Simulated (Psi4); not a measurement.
C$_{2}$H$_{5}$BClN, singlet, at a GFN2-xTB geometry. Base run: Psi4 1.11 with CCSD(T)/def2-SVP.

Here is a job for Psi4.
```
memory 2 GB

molecule mol {
0 1
B     0.983664   -1.058191   -0.104461
H     1.327767   -1.627880    0.874811
H     1.754914   -1.047775   -1.002771
Cl   -0.687660   -1.644475   -0.665489
C    -0.262875    2.682515    0.772064
C     0.267854    1.390772    0.490664
N     0.695821    0.349287    0.265155
H    -1.349925    2.614721    0.829290
H     0.012538    3.377337   -0.021619
H     0.125979    3.045893    1.723457
}

set {
  basis def2-svp
  reference rhf
  freeze_core true
}

energy('ccsd(t)')
print_variables()
```

Q: The base was run again with changes. Order these runs by total energy, lowest first: method = mp4 | method = mp3 | method = ccsd.

A: method = mp4 (ΔE vs base (kcal/mol) -1.16), method = ccsd (ΔE vs base (kcal/mol) 14.49), method = mp3 (ΔE vs base (kcal/mol) 21.21)
